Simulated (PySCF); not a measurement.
# Radial density of Sg⁹⁰⁺ (seaborgium, charge +90)

M06-2X, [Ne] 3s2 3p4, high-spin 3P determinant. All numbers are calculated (PySCF 2.14, the non-relativistic Hamiltonian (point nucleus), in an even-tempered Gaussian basis (16 s from 36 bohr⁻², ratio 2.5; 10 p from 46 bohr⁻², ratio 2.5; 4 d from 180 bohr⁻², ratio 2.7; 4 f from 270 bohr⁻², ratio 2.7)).

```csv
r (bohr),4πr²ρ (e/bohr),4πr²(ρα − ρβ)
0.000221,0.5060,0.0000
0.000372,1.386,0.0000
0.000626,3.717,0.0000
0.00105,9.607,0.0002
0.00177,23.34,0.0020
0.00298,51.14,0.0165
0.00501,94.34,0.1125
0.00843,132.2,0.6297
0.0142,130.3,2.6505
0.0239,130.8,6.6974
0.0401,170.8,5.1963
0.0675,89.88,1.0189
0.113,63.96,19.4422
0.191,19.48,5.9428
0.321,0.2404,0.0613
```

A non-relativistic calculation at this Z misses sizeable relativistic shifts. Spin-orbit coupling is strong in this species (close to jj coupling), so the high-spin LS determinant is a model state, not a physical level.
